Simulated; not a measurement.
Reactions of CH$_{3}$ClTe, SMILES `ClC[TeH]`.

Isolated molecules relaxed with PBE0-D4/def2-TZVP; ΔE leaves out vibrations. CCSD(T)/CBS adds triple-zeta CCSD(T) − MP2 to the extrapolated MP2 energy (def2 sets, frozen cores). This one scheme is used for every species, atoms too. Open shells (•) are unrestricted, without spin–orbit coupling. Spin–orbit coupling would lower the free atoms: a little for C, Cl; strongly for Te. def2 core potentials past Kr. Bonds to Br, Ge, Te are less sure, by a few kJ/mol each and by 10 to 20 or more in all where they break to atoms, as the def2 sets lack core-valence functions. Scalar relativity is left out up to krypton. Each species was taken in one conformer, which may not be the lowest.

```csv
reaction,CCSD/CBS(def2) (kcal/mol)
`ClC[TeH]` + H₂S → `SC[TeH]` + HCl,-5.1
`ClC[TeH]` + `BC=O` → `O=CB[TeH]` + `CCl`,-31.6
`ClC[TeH]` + propane → `CCC[TeH]` + `CCl`,-3.0
`ClC[TeH]` + H₂ → H₂Te + `CCl`,-16.7
`ClC[TeH]` + HBr → `ClCBr` + H₂Te,5.3
`ClC[TeH]` + GeH₄ → `[GeH3][TeH]` + `CCl`,-26.7
`ClC[TeH]` → C• + Cl• + 3 H• + Te•,408.4
`ClC[TeH]` + NH₃ → `NC[TeH]` + HCl,1.5
`ClC[TeH]` + PH₃ → `P[TeH]` + `CCl`,-18.8
`ClC[TeH]` + H–F → `FCCl` + H₂Te,9.8
```

Question: Give the CCSD(T)/CBS values in the same order. (Estimate.)

Answer: The calculation gave: -5.3, -31.3, -3.1, -15.1, 5.4, -26.1, 417.0, 1.8, -18.5, 10.7 kcal/mol.

Largest T1 diagnostic: 0.021, for `BC=O`.

Wall times of runs on species here (2 to 12 atoms): PBE0-D4/def2-TZVP relaxation (20 runs), 0.15 s to 5.3 min each; PBE0-D4/def2-TZVP vibrational analysis (20 runs), 0.15 s to 3 min each. They ran on 2 to 4 threads of various AMD EPYC and Arm Neoverse processors (where recorded). Some hosts were shared, so the times are rough. The program was a development build.
